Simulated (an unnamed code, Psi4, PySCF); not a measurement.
C4H8F2O (SMILES CC(C)(O)C(F)F), singlet, geometry from GFN2-xTB. Base run: MP2/STO-3G (PySCF).

Here is a job for PySCF.
```python
from pyscf import gto, scf, mp

mol = gto.M(
    atom='''
C    -1.542050   -0.934734    0.524100
C    -0.114117   -0.598768    0.075317
C     0.921985   -1.389549    0.871397
O     0.076455   -0.910025   -1.283561
C     0.117809    0.911666    0.299407
F     1.365431    1.287296   -0.057261
F    -0.727049    1.631596   -0.488744
H    -2.264565   -0.321015   -0.010782
H    -1.659073   -0.767074    1.591144
H    -1.743643   -1.979771    0.305089
H     0.822957   -1.191291    1.934608
H     0.774617   -2.448701    0.684011
H     1.920655   -1.116546    0.541828
H    -0.462830   -0.320776   -1.825645
H    -0.046962    1.223669    1.340948
''',
    basis='sto-3g',
    charge=0,
    spin=0,
    verbose=4,
)

mf = scf.RHF(mol)
mf.kernel()

pt = mp.MP2(mf)
pt.kernel()
print('E(MP2) = %.10f' % pt.e_tot)
```

The same geometry, method and basis name were run in the unnamed code and Psi4 and PySCF, at each program's defaults and at the settings that a row names. The base is PySCF at its defaults. Differences at the defaults can come from grids, fitting, cores and function types together.

```
code and settings                                                                                     ΔE vs base (mEh)  basis functions      E (Eh)  SCF cycles
----------------------------------------------------------------------------------------------------  ----------------  ---------------  ----------  ----------
PySCF, defaults (exact integrals, spherical functions, all electrons correlated)                                 0.000               43  -424.46856           9
Psi4, defaults (density fitting with its default set, spherical functions, all electrons correlated)            -0.620               43  -424.46918          10
unnamed code, defaults (factorised integrals, spherical functions, frozen core)                                        2.113               43  -424.46645           -
PySCF, frozen core                                                                                               2.071               43  -424.46649           9
Psi4, exact integrals, spherical functions, frozen core                                                          2.071               43  -424.46649          10
unnamed code, high accuracy, frozen core                                                                               2.071               43  -424.46649           -
```
